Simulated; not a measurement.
Lr IV, 100 electrons, occupied as [Rn] 5f14 (the NIST ground configuration). Method: scalar-relativistic Kohn-Sham, Slater X-alpha with alpha = 0.565, spin-unpolarised, spherical densities, finite nucleus; Fermi nuclear charge, rms radius 5.95 fm (estimated from 0.836 A^(1/3) + 0.57 fm); computed with a radial shooting solver on a logarithmic mesh with Libxc functionals.

Radial electron density D(r) = 4 pi r^2 rho(r):

r (bohr),D(r) (e/bohr)
0.002096,86.82
0.002819,110.3
0.003759,132.3
0.005054,149.3
0.006741,155.2
0.009063,148.6
0.01209,136.6
0.01625,135.8
0.02168,160.1
0.02914,198.0
0.03887,207.4
0.05226,177.6
0.0697,169.3
0.09371,202.3
0.125,184.7
0.168,135.5
0.2241,151.8
0.2989,131.5
0.4019,67.60
0.5361,57.17
0.7207,48.16
0.9613,29.01
1.292,16.10
1.724,7.033
2.318,1.756
3.091,0.2252
4.156,0.01099

D(r) has 5 maxima, at r = 0.00669, 0.0356, 0.102, 0.245, 0.558 bohr, and minima at 0.0143, 0.0633, 0.176, 0.491 bohr, inside which lie 1.80, 10.68, 30.27, 63.33 electrons.

Timing: the calculation behind this took 0.18 s of wall time on one thread (processor not recorded).
